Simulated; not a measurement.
Species: Ga V. Configuration: [Ar] 3d9 (the NIST ground configuration).

Calculated with a radial shooting solver on a logarithmic mesh with Libxc functionals: Dirac Kohn-Sham, PBE, spin-unpolarised, spherical densities, point nucleus; open shells are shared between the two j in proportion to 2j + 1.

Energy parts (hartree):
total: -1939.53655
kinetic: 1978.21721
electron-nucleus: -4622.28437
Hartree: 778.46701
exchange-correlation: -73.93640

Orbitals (lengths in bohr, moments of r in powers of bohr; <r^-3> diverges for s and p1/2):
1s1/2: occ. 2; eigenvalue (hartree) -378.0301; <r^4> 0.00002599; small-component weight 1.25e-02
2s1/2: occ. 2; eigenvalue (hartree) -48.56227; <r^4> 0.005429; small-component weight 2.41e-03
2p1/2: occ. 2; eigenvalue (hartree) -43.23931; <r^4> 0.003842; small-component weight 2.40e-03
2p3/2: occ. 4; eigenvalue (hartree) -42.22296; <r^4> 0.004085; <r^-3> 860.6; small-component weight 2.36e-03
3s1/2: occ. 2; eigenvalue (hartree) -7.57082; <r^4> 0.3736; small-component weight 5.52e-04
3p1/2: occ. 2; eigenvalue (hartree) -5.84314; <r^4> 0.4604; small-component weight 5.05e-04
3p3/2: occ. 4; eigenvalue (hartree) -5.70696; <r^4> 0.4885; <r^-3> 116.2; small-component weight 4.93e-04
3d3/2: occ. 3.6; eigenvalue (hartree) -2.79329; <r^4> 1.067; <r^-3> 13.05; small-component weight 3.77e-04
3d5/2: occ. 5.4; eigenvalue (hartree) -2.77460; <r^4> 1.091; <r^-3> 12.71; small-component weight 3.73e-04

The highest occupied level is 3d5/2 at -75.501 eV. For comparison, the ionisation energy in NIST's Atomic Spectra Database is 86.0 eV (semi-empirical). In exact Kohn-Sham theory the highest level is minus the ionisation energy, but local and semilocal functionals leave it too shallow, through self-interaction and a potential that decays too fast; potentials with the right tail come closer. Summed over all electrons, <r^2> = 10.77 bohr^2, which gives a Langevin (diamagnetic) susceptibility term of -8.53 x 10^-6 cm^3/mol.

Run on one thread of a shared host, so times are rough (Intel(R) Xeon(R) Platinum 8259CL CPU @ 2.50GHz): 0.21 s of CPU time, 0.21 s wall, 15 iterations on 2476 mesh points.

Beside tabulated values, note that spin-unpolarised runs miss the spin-polarisation part of the exchange energy of open shells.
